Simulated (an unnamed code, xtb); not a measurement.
Zero-point energy: GFN2-xTB against B3LYP (VWN5) for 8 heavy main-group (beyond krypton) species (kcal/mol; each level at its own relaxed geometries; xtb for GFN2-xTB; the unnamed code for the rest; where no basis is named, def2-TZVP with def2 ECPs; DFT functionals carry a dispersion term only where D3 is named).

```csv
species,quantity,GFN2-xTB,PBE,B3LYP (VWN5),GFN2-xTB − B3LYP (VWN5)
"In(Me)2(Et), singlet",harmonic zero-point energy,81.28,81.81,83.84,-2.56
"SbF5 (SMILES [F][Sb]([F])([F])([F])[F]), singlet",harmonic zero-point energy,4.20,6.64,6.97,-2.77
"dimethyl telluride (SMILES C[Te]C), singlet",harmonic zero-point energy,45.31,44.47,45.61,-0.30
"[InBr2]+, singlet",harmonic zero-point energy,0.72,1.00,1.01,-0.29
"SbCl5 (SMILES [Cl][Sb]([Cl])([Cl])([Cl])[Cl]), singlet",harmonic zero-point energy,3.10,3.74,3.82,-0.72
"Sb(Me)3 (SMILES [CH3][Sb]([CH3])[CH3]), singlet",harmonic zero-point energy,67.09,66.00,67.67,-0.58
"[SnCl3]+, singlet",harmonic zero-point energy,1.72,2.18,2.22,-0.50
"[SbCl4]+, singlet",harmonic zero-point energy,2.51,3.15,3.22,-0.71
```

Over these rows GFN2-xTB lies above B3LYP (VWN5) in 0 and below it in 8. Mean signed difference -1.05 kcal/mol (median -0.64), mean absolute 1.05 kcal/mol. Range: -2.77 (SbF5 (SMILES [F][Sb]([F])([F])([F])[F]), singlet) to -0.29 ([InBr2]+, singlet); the mean absolute value is 3.9 % of the mean B3LYP (VWN5) value.

B3LYP (VWN5) is itself an approximate functional, so these are differences between two approximations. How the rows were picked: each rests on the lowest structure that B3LYP (VWN5) found for a species, here main-group singlets alone, and only if it has the bonds drawn (isomer and cluster sets apart). 9 such values of this class stand on points that pass the checks (modes over 15 cm⁻¹, clear bonding, no singlet with degenerate open orbitals and, where defined, T1 under 0.022 for singlets or 0.03 for open shells and <S²> within 0.1 of the pure value); species with a large T1 in CCSD(T) are not taken. For 8 of them GFN2-xTB reaches like points (same bonds, angles within 12°, torsions within 30°, angle sums at three-coordinate atoms within 8°) that pass too; the other 1 are left out, so the spread may be understated. All of them are shown. Differences are taken before rounding.
